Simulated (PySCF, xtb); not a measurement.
Al2(mu-Cl)2(F)4 (Al₂Cl₂F₄), SMILES [F][Al]([F])[Cl].[F][Al]([F])[Cl] (of the two monomers; the molecule is their bridged dimer), neutral, multiplicity 1.

GFN2-xTB in xtb 6.7.1 at its own geometry gives an orbital gap of 8.81 eV and a dipole moment of 0.00 D.

The structure is a stationary point at B3LYP-D3(BJ)/def2-SVP. The isomer is the one that the SMILES or the coordinates give; other isomers of the formula were not compared.

What does HF/def2-TZVP in PySCF give? (An estimate is asked for; the answer gives what the named calculation found.)

gap 16.63 eV (levels -14.63 and 2.00 eV), dipole 0.00 D.
